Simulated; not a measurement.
Exchange energies: the exact (Fock) value of the Kohn-Sham orbitals and density-functional approximations, in hartree. Species: Zn [Ar] 3d10 4s2; F6+ [He] 2s1; Ga+ [Ar] 3d10 4s2; Cd [Kr] 4d10 5s2; Mn+ [Ar] 3d5 4s1. Method: non-relativistic Kohn-Sham, exchange-only LDA, spin-polarised, spherical densities, point nucleus; computed with a radial shooting solver on a logarithmic mesh with Libxc functionals. Every spin shell is full or empty, so the densities are truly spherical. Functionals are evaluated on that one density, not self-consistently.

| functional | Zn | F6+ | Ga+ | Cd | Mn+ |
|---|---|---|---|---|---|
| exact | -69.3055 | -6.08246 | -73.0515 | -148.615 | -50.6717 |
| LDA | -65.432 | -5.2765 | -68.950 | -141.37 | -47.424 |
| B88 | -69.638 | -6.0613 | -73.320 | -148.73 | -50.796 |
| PBE | -69.301 | -6.0016 | -72.966 | -148.06 | -50.537 |
| revPBE | -69.449 | -6.0810 | -73.120 | -148.27 | -50.677 |
| PW91 | -69.605 | -6.0207 | -73.285 | -148.69 | -50.758 |
| OPTX | -70.047 | -6.0704 | -73.789 | -150.45 | -50.996 |
| SOGGA | -67.699 | -5.7311 | -71.303 | -145.26 | -49.261 |
| B86b | -69.655 | -6.0563 | -73.334 | -148.69 | -50.816 |
| G96 | -69.790 | -6.0742 | -73.488 | -149.20 | -50.890 |
| EV93 | -69.713 | -6.3410 | -73.380 | -148.28 | -51.008 |
| revTPSS | -69.045 | -6.0960 | -72.691 | -147.33 | -50.430 |
| SCAN | -69.672 | -6.0722 | -73.374 | -148.93 | -50.885 |
| MS2 | -69.298 | -6.1058 | -72.958 | -147.82 | -50.660 |
| Tao-Mo | -69.161 | -6.1108 | -72.807 | -147.50 | -50.546 |
| MVS | -69.486 | -6.0625 | -73.189 | -148.75 | -50.693 |

Timing: 5 timed runs behind this needed 0.11 to 0.31 s of wall time each (median 0.24 s), on one thread (processor not recorded).
